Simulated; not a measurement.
Species: Rb. Configuration: [Kr] 5s1 (the NIST ground configuration).

Calculated with a radial shooting solver on a logarithmic mesh with Libxc functionals: scalar-relativistic Kohn-Sham, LDA (Slater exchange, Perdew-Wang correlation), spin-polarised, spherical densities, finite nucleus; open shells are filled with parallel spins first (spin-orbit coupling, left out, can overturn this in heavy ions); Fermi nuclear charge, rms radius 4.2036 fm.

Energy parts (hartree):
total: -2977.62356
kinetic: 3048.50926
electron-nucleus: -7179.77028
Hartree: 1250.70666
exchange-correlation: -97.06920

Orbitals (lengths in bohr, moments of r in powers of bohr; <r^-3> diverges for s and p1/2; r(max) is where P^2 peaks; r(90%) holds 90 % of the orbital's charge):
orbital  occ.  eigenvalue (hartree)   r(max)  r(90%)  <r^-3>
1s up       1             -551.5965  0.02632  0.0722       -
1s down     1             -551.5962  0.02632  0.0722       -
2s up       1             -73.69625   0.1498   0.275       -
2s down     1             -73.69605   0.1498   0.275       -
2p up       3             -65.39099   0.1196   0.253    1642
2p down     3             -65.39080   0.1196   0.253    1642
3s up       1             -10.91192   0.4515   0.760       -
3s down     1             -10.91157   0.4515   0.760       -
3p up       3              -8.24857   0.4466   0.791   249.4
3p down     3              -8.24820   0.4466   0.791   249.4
3d up       5              -3.82744   0.3921   0.857   30.93
3d down     5              -3.82703   0.3921   0.857   30.93
4s up       1              -1.17327    1.256    2.15       -
4s down     1              -1.17189    1.256    2.15       -
4p up       3              -0.58826    1.424    2.64   24.48
4p down     3              -0.58558    1.423    2.62   24.64
5s up       1              -0.09358    4.226    7.56       -
5s down     0              -0.07300    4.222    7.96       -

The highest occupied level is 5s up at -2.546 eV. The electron density at the nucleus is 5.553e+04 e/bohr^3 (large components only). Spin moment in Bohr magnetons: 1. The density falls to 0.001 e/bohr^3 at r = 4.58 bohr. Summed over all electrons, <r^2> = 60.97 bohr^2, which gives a Langevin (diamagnetic) susceptibility term of -48.3 x 10^-6 cm^3/mol.

Run time: the calculation behind this needed 1.8 s of wall time on one thread (processor not recorded).
